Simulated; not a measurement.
## Redistribution: CBr3Cl + CClF3 → CBr2Cl2 + CBrF3

Species: CBr3Cl (tribromochloromethane) `ClC(Br)(Br)Br`, singlet; CClF3 `FC(F)(F)Cl`, singlet; CBr2Cl2 (dibromodichloromethane) `ClC(Cl)(Br)Br`, singlet; CBrF3 `FC(F)(F)Br`, singlet. The partners trade Br for Cl; both sit on C, so the bond types are kept.

Shapes, held fixed at every level: PBE0-D4/def2-TZVP. Programs: an electronic-structure code. The zero-point and thermal change to 298 K, harmonic and unscaled (PBE0-D4/def2-TZVP), is -0.2 kJ/mol.

**The experiment to reproduce.** Tabulated heats of formation (Active Thermochemical Tables): CBr3Cl +53.0; CClF3 -710.3; CBr2Cl2 +3.4; CBrF3 -652.2 kJ/mol, which give ΔH(298 K) = +8.5 kJ/mol.

```
             level                    kind  ΔH (kJ/mol)  computed − measured
       HF/def2-SVP            Hartree–Fock        +13.9                 +5.3
PBE0-D4/def2-TZVPP           global hybrid         +6.1                 -2.4
wB97X-V/def2-TZVPP  range-separated hybrid         +6.2                 -2.3
      MP2/def2-SVP     perturbation theory        +16.6                 +8.0
    MP2/def2-TZVPP     perturbation theory        +11.7                 +3.2
     CCSD/def2-SVP   coupled cluster or CI        +13.6                 +5.1
CCSD(T)/def2-TZVPP   coupled cluster or CI         +9.3                 +0.7
```

Nearest: CCSD(T)/def2-TZVPP (+0.7); farthest: MP2/def2-SVP (+8.0). 7 of 7 levels lie within 10 kJ/mol. Relativity is left out for Br. Outer-core shells of Br are correlated in most correlated rows, in sets that cover them unevenly.

Time and hardware: 20 timed runs behind this (inputs of 5 atoms) took 1 to 65 s of wall time each (median 6.8 s), on 2 to 4 threads of AMD EPYC 7R13 or Arm Neoverse V2 (where recorded), plus one NVIDIA H100 GPU for 3 of the runs. Some hosts and some GPUs were shared, and the program was a development build.
